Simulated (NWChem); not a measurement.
```json
[
 {"": "A", "SMILES": "O[SiH](S)S", "formula": "SiH4S2O", "geometry optimised at": "PBE0/def2-SVP"},
 {"": "B", "SMILES": "[OH][Be][Br]", "formula": "BeHOBr", "geometry optimised at": "PBE0-D3(BJ)/def2-TZVP"},
 {"": "C", "SMILES": "O[SiH](O)F", "formula": "SiH3O2F", "geometry optimised at": "PBE-D3(BJ)/def2-SVP"},
 {"": "D", "SMILES": "F[Se]Br", "formula": "SeBrF", "geometry optimised at": "PBE0/def2-SVP"}
]
```

Rank by vertical ionisation energy (ΔSCF), lowest first, as NWChem gives it at PBE/def2-SVP. Flexible species stand in one conformer each, which need not be the lowest.

D (9.01 eV), A (9.21 eV), B (10.66 eV), C (11.28 eV)
